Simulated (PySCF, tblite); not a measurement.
Isomers of CH8ClO2Si3 (doublet state), one GFN2-xTB conformer each. Single-point energies are computed at B3LYP/pcH-1 (PySCF, gas phase, no added dispersion term), electronic only. GFN2-xTB treats the open shell by occupation alone, and not every SCF solution was tested for stability.

Question: Rank them by B3LYP/pcH-1 energy, lowest first (kcal/mol).
A. `[SiH3:1][O:2][CH:3][SiH2:4][O:5][SiH2:6][Cl:7]` (doublet state) with Si1–O2–C3–Si4 4°, O2–C3–Si4–O5 179°, C3–Si4–O5–Si6 50°, Si4–O5–Si6–Cl7 -25°
B. `[SiH3:1][CH2:2][O:3][SiH2:4][O:5][SiH:6][Cl:7]` (doublet state) with Si1–C2–O3–Si4 -159°, C2–O3–Si4–O5 -177°, O3–Si4–O5–Si6 -147°, Si4–O5–Si6–Cl7 -20°
C. `[SiH3:1][O:2][SiH:3][O:4][CH2:5][SiH2:6][Cl:7]` (doublet state) with Si1–O2–Si3–O4 179°, O2–Si3–O4–C5 -50°, Si3–O4–C5–Si6 44°, O4–C5–Si6–Cl7 170°

Answer: B (0.0), C (4.7), A (6.7).

Neighbours under 5.0 kcal/mol apart ([SiH3]CO[SiH2]O[SiH]Cl and [SiH3]O[SiH]OC[SiH2]Cl; [SiH3]O[SiH]OC[SiH2]Cl and [SiH3]O[CH][SiH2]O[SiH2]Cl) can change places with a better method, another conformer or zero-point energy. GFN2-xTB itself gives, in the same order: 5.6, 7.3, 0.0. GFN2-xTB puts [SiH3]O[CH][SiH2]O[SiH2]Cl lowest instead; measured from each level's own lowest isomer, the values differ by up to 6.7 kcal/mol ([SiH3]O[CH][SiH2]O[SiH2]Cl: 0.0 against 6.7).

Question: What happens when harmonic zero-point energies from GFN2-xTB frequencies are added?

Answer: 
| SMILES | ZPE (kcal/mol) | electronic (kcal/mol) | with ZPE (kcal/mol) |
| --- | --- | --- | --- |
| [SiH3]CO[SiH2]O[SiH]Cl | 53.7 | 0.0 | 0.0 |
| [SiH3]O[SiH]OC[SiH2]Cl | 53.4 | 4.7 | 4.4 |
| [SiH3]O[CH][SiH2]O[SiH2]Cl | 51.1 | 6.7 | 4.2 |

The zero-point energies span 2.6 kcal/mol. The lowest isomer stays, but the order above it changes.

Wall-clock times with 15 atoms in the input: PySCF (3 runs), 2.3 to 4.3 min each. They ran on one thread of Arm Neoverse V1 or Intel Xeon at 2.5 GHz. The hosts were shared with other jobs.
